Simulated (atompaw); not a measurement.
**How hard is this sulfur (S) PAW (atompaw) potential?**

S, PAW, made with atompaw 4.2.0.5 (PBE, scalar-relativistic). Core [Ne], reference 3s2 3p4. Waves: 3s (bound): rc 1.65 bohr; 3s channel at 1.05 Ry: rc 1.65 bohr; 3p (bound): rc 1.65 bohr; 3p channel at -0.2 Ry: rc 1.65 bohr. Local part: troulliermartins scheme with l = 2 at 0 Ry, radius 1.35 bohr. Core correction: smooth core density matched at 1.50 bohr. Augmentation charge: sinc compensation charge, radius 1.50 bohr; PAW radius 1.65 bohr; waves and projectors: custom rrkj gramschmidtortho.

The pseudo-atom Hamiltonian at the reference potential is diagonalised in spherical Bessel functions j_l(qr) that vanish at 20 bohr, with q² up to the cutoff. All-electron valence levels (Ry): 3s -1.2683, 3p -0.5151.

**Question.** How do the lowest levels (Ry) of each channel move with the cutoff, and are there ghosts?

**Answer.**

```json
{"cutoff (Ry)": "8", "s #1": "-1.2681", "s #2": "-0.0267", "p #1": "-0.4724", "p #2": "0.0319", "d #1": "0.0704", "d #2": "0.1562", "f #1": "0.1170", "Σ f·Δε (mRy)": "171.8"}
{"cutoff (Ry)": "12", "s #1": "-1.2681", "s #2": "-0.0267", "p #1": "-0.5041", "p #2": "0.0309", "d #1": "0.0703", "d #2": "0.1551", "f #1": "0.1170", "Σ f·Δε (mRy)": "44.9"}
{"cutoff (Ry)": "18", "s #1": "-1.2682", "s #2": "-0.0268", "p #1": "-0.5133", "p #2": "0.0307", "d #1": "0.0702", "d #2": "0.1542", "f #1": "0.1170", "Σ f·Δε (mRy)": "7.8"}
{"cutoff (Ry)": "21", "s #1": "-1.2682", "s #2": "-0.0268", "p #1": "-0.5143", "p #2": "0.0306", "d #1": "0.0701", "d #2": "0.1540", "f #1": "0.1170", "Σ f·Δε (mRy)": "3.8"}
{"cutoff (Ry)": "30", "s #1": "-1.2683", "s #2": "-0.0268", "p #1": "-0.5151", "p #2": "0.0306", "d #1": "0.0701", "d #2": "0.1534", "f #1": "0.1170", "Σ f·Δε (mRy)": "0.4"}
{"cutoff (Ry)": "40", "s #1": "-1.2684", "s #2": "-0.0268", "p #1": "-0.5151", "p #2": "0.0306", "d #1": "0.0700", "d #2": "0.1530", "f #1": "0.1170", "Σ f·Δε (mRy)": "0.2"}
{"cutoff (Ry)": "400", "s #1": "-1.2684", "s #2": "-0.0268", "p #1": "-0.5152", "p #2": "0.0306", "d #1": "0.0700", "d #2": "0.1527", "f #1": "0.1170", "Σ f·Δε (mRy)": "0.0"}
```

Result: no extra level below or beside the all-electron valence levels (s, p, d, f tested); 10 mRy is reached at 18 Ry and 1 mRy at 30 Ry.

The atompaw run behind this took 2.2 s of wall time on one thread (processor not recorded).
